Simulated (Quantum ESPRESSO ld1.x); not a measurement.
The aim is the radon ion Rn+ in [Hg] 6p5. What will ld1.x (Quantum ESPRESSO 7.5) do with this input?

```
 &input
    zed=86.0,
    iswitch=1,
    rel=1,
    dft='PBE',
    config='[Hg] 6p5',
    xmin=0.0,
    prefix='ld1',
    max_out_wfc=37,
    file_charge='ld1.rho',
 /
```

Answer. Ignored. A value of zero is read as not set, so the default xmin is used, as the mesh line shows.

Output (excerpt):

```
     Program LD1 v.7.5 starts

     --------------------------- All-electron run ----------------------------

     scalar relativistic calculation

     atomic number is 86.00
     dft =PBE   lsd =0 sic =0 latt =0  beta=0.20 tr2=1.0E-14
     Exchange-correlation= PBE
                           (   1   4   3   4   0   0   0)
     mesh =2133 r(mesh) =  99.64887 a.u. xmin = -8.00 dx = 0.00800
     1 Ry =  13.60569312 eV, c = 137.03599908

     n l     nl                  e(Ry)          e(Ha)          e(eV)
     1 0     1S 1( 2.00)     -7251.5483     -3625.7741    -98662.3402
     2 0     2S 1( 2.00)     -1321.0253      -660.5127    -17973.4653
     2 1     2P 1( 6.00)     -1119.7386      -559.8693    -15234.8201
     3 0     3S 1( 2.00)      -324.5056      -162.2528     -4415.1230
     3 1     3P 1( 6.00)      -267.6161      -133.8081     -3641.1026
     4 0     4S 1( 2.00)       -77.8926       -38.9463     -1059.7834
     4 1     4P 1( 6.00)       -59.2751       -29.6376      -806.4795
     3 2     3D 1(10.00)      -213.2531      -106.6266     -2901.4566
     5 0     5S 1( 2.00)       -15.5128        -7.7564      -211.0624
     5 1     5P 1( 6.00)       -10.0832        -5.0416      -137.1885
     4 2     4D 1(10.00)       -38.8643       -19.4321      -528.7752
     6 0     6S 1( 2.00)        -2.2624        -1.1312       -30.7818
     5 2     5D 1(10.00)        -4.0891        -2.0446       -55.6355
     4 3     4F 1(14.00)       -16.6190        -8.3095      -226.1125
     6 1     6P 1( 5.00)        -1.1720        -0.5860       -15.9456

     final scf error:  2.0E-15 reached in  26 iterations

     Etot =  -47112.336809 Ry,  -23556.168404 Ha, -640995.996924 eV

     Ekin =   54072.265120 Ry,   27036.132560 Ha,  735690.645682 eV
     Encl = -118191.265916 Ry,  -59095.632958 Ha,-1608074.093877 eV
     Eh   =   17845.185250 Ry,    8922.592625 Ha,  242796.114240 eV
     Exc  =    -838.521262 Ry,    -419.260631 Ha,  -11408.662969 eV
```

Run on one thread of a shared host, so times are rough (Intel(R) Xeon(R) Processor @ 2.60GHz): 0.74 s of CPU time, 0.76 s wall, 26 iterations on 2133 mesh points, peak memory 30 MiB.
